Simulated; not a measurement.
Consider the formal exchange of groups at the Sn–Ga bond: `[F][Ga]([Br])[SnH3]` + `CCCF` → `FC[CH2][SnH3]` + `[CH3][Ga]([F])[Br]`.

Gas-phase electronic energies from the program, PBE0-D4/def2-TZVP geometries. CBS: MP2 limit from def2 TZ/QZ plus the TZ coupled-cluster correction, frozen cores. Functionals use def2-TZVPP. Elements past krypton have def2 core potentials. For Br, Ga, Sn outer-core shells are correlated without core-valence functions, which leaves a few kJ/mol of doubt a bond. Scalar relativity is left out up to krypton. One conformer a species, not always the lowest.

| species | LDA (SPW92) energy (Eh) |
| --- | --- |
| `[F][Ga]([Br])[SnH3]` | -4807.52395 |
| `CCCF` | -216.69050 |
| `FC[CH2][SnH3]` | -392.85799 |
| `[CH3][Ga]([F])[Br]` | -4631.33645 |

Work out ΔE.

ΔE = (-392.85799) + (-4631.33645) − (-4807.52395) − (-216.69050) = 0.02001 Eh = +52.5 kJ/mol. CCSD(T)/CBS gives +39.9 kJ/mol.

Largest T1 diagnostic among the species: 0.013.

Leaving LDA and LC-ωPBE aside and taking each functional with its dispersion term where it has one, the values, not all of them listed here, spread over 9.5 kJ/mol, from ωB97M-V to BHLYP-D4. At CCSD(T), def2-SVP lies +21.1 kJ/mol from the extrapolated value and def2-TZVPP −0.5 kJ/mol. In def2-TZVPP, CCSD(T) changes the Hartree–Fock value by −16.3 kJ/mol (the triples alone add −2.4 kJ/mol) and MP2 changes it by −21.3 kJ/mol.

Wall-clock times of runs on species here (7 to 11 atoms): LC-wPBE/def2-TZVPP single point (4 runs), 0.85 to 3 s each; CCSD(T)/def2-SVP single point (4 runs), 1.9 to 15 s each; wB97M-V/def2-TZVPP single point (4 runs), 3.1 to 15 s each; PBE0-D4/def2-TZVP vibrational analysis (4 runs), 54 s to 2.6 min each. They ran on 4 threads of various AMD EPYC, Arm Neoverse and Intel Xeon processors. The hosts were shared with other jobs. The program was a development build.
